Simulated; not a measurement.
**CH6LiSbSi: which of two structures lies lower**

We compare a, `[Li][Si@H](C)[SbH2]`, a singlet, with b, a singlet given by its coordinates. Both are isolated molecules in the gas phase, relaxed with PBE0-D3(BJ)/def2-SVP; the shapes shown needn't be the lowest conformers.

a (Å):

```xyz
10

C    -2.3137    0.7128    1.3901
Li   -3.4791    0.5450   -2.2550
Sb    0.0471   -0.9981   -0.8117
Si   -2.4084   -0.3329   -0.2117
H    -2.9104   -1.6897    0.2394
H    -1.8218    1.6777    1.1910
H    -1.7415    0.1946    2.1750
H    -3.3240    0.9211    1.7792
H     0.6246   -0.9489    0.8087
H     0.5150    0.6411   -1.0596
```

b (Å):

```yaml
atoms:
  - { symbol: C, position_ang: [-2.7922, -0.6484, -0.2550] }
  - { symbol: Li, position_ang: [-1.9666, 0.9733, -1.1106] }
  - { symbol: Sb, position_ang: [0.1273, 1.3701, 0.8400] }
  - { symbol: Si, position_ang: [-1.7746, -0.4799, 1.2399] }
  - { symbol: H, position_ang: [-2.5302, -1.5517, -0.8318] }
  - { symbol: H, position_ang: [-3.8668, -0.6587, -0.0134] }
  - { symbol: H, position_ang: [-0.9023, -1.5998, 1.7381] }
  - { symbol: H, position_ang: [-2.4595, 0.1261, 2.4294] }
  - { symbol: H, position_ang: [-1.0499, 2.4438, 0.1218] }
  - { symbol: H, position_ang: [0.4130, 0.7502, -0.7572] }
```

Close contacts (Å): C1–Li2 2.01, C1–Si4 1.82, Li2–Sb3 2.89, Sb3–Si4 2.68, C1–H5 1.10, C1–H6 1.10, Li2–H9 2.13, Sb3–H9 1.75, Sb3–H10 1.74, Si4–H7 1.50, Si4–H8 1.50.

Estimate which is lower in electronic energy at CCSD(T)/def2-SVP + ΔMP2/def2-TZVPP, and by roughly how much.

Too close to call at this level: CCSD(T)/def2-SVP + ΔMP2/def2-TZVPP gives E(b) − E(a) = +1.26 kcal/mol.

The same difference at several levels:

```json
{"level": "PBE0-D3(BJ)/def2-SVP", "geometry": "PBE0-D3(BJ)/def2-SVP", "E(b) − E(a) (kcal/mol)": "+3.11", "departure from the last row (kcal/mol)": "+1.85", "job, with rough time for the two": "optimisation, 55 s"}
{"level": "HF/def2-SVP", "geometry": "PBE0-D3(BJ)/def2-SVP", "E(b) − E(a) (kcal/mol)": "+6.34", "departure from the last row (kcal/mol)": "+5.08", "job, with rough time for the two": "part of the CCSD(T) run"}
{"level": "MP2/def2-SVP", "geometry": "PBE0-D3(BJ)/def2-SVP", "E(b) − E(a) (kcal/mol)": "+3.77", "departure from the last row (kcal/mol)": "+2.51", "job, with rough time for the two": "part of the CCSD(T) run"}
{"level": "CCSD(T)/def2-SVP", "geometry": "PBE0-D3(BJ)/def2-SVP", "E(b) − E(a) (kcal/mol)": "+4.72", "departure from the last row (kcal/mol)": "+3.47", "job, with rough time for the two": "single point"}
{"level": "CCSD(T)/def2-SVP + ΔMP2/def2-TZVPP", "geometry": "PBE0-D3(BJ)/def2-SVP", "E(b) − E(a) (kcal/mol)": "+1.26", "departure from the last row (kcal/mol)": "", "job, with rough time for the two": "single point, 22 s"}
```

The largest departure from CCSD(T)/def2-SVP + ΔMP2/def2-TZVPP is that of HF/def2-SVP, 5.08 kcal/mol. Levels run at GFN2-xTB geometries aren't shown. The last row adds to CCSD(T) the change of the MP2 difference between the two basis sets, here −3.47 kcal/mol, a large step that makes the value less sure.

With harmonic frequencies from PBE0-D3(BJ)/def2-SVP (ideal gas, rigid rotor, one conformer each, 298.15 K, 1 atm): on the last row, ΔE + ΔZPE = −1.16 kcal/mol. A mode under 50 cm⁻¹ makes harmonic enthalpies and free energies unreliable, so none is given.

The correlated steps freeze 10 core orbitals; the filled d shell of Sb is correlated; the last core shell of Li is correlated, in a basis made for valence electrons. Atoms past krypton carry core potentials in the def2 sets and no spin–orbit term is included. Codes used: unnamed code; the last row on 2 threads of Arm Neoverse V2 on a shared host.

Cost: 10 timed runs behind this (inputs of 10 atoms) took 4.5 s to 1.7 min of wall time each (median 24 s), on 2 threads of Arm Neoverse V2. Launch command: `dft run input.yaml --threads 2 --pin off --max-ram 4350MiB --events-out events.jsonl --progress --plain --runs-dir runs`. The machines were shared with other jobs. The program was a development build.
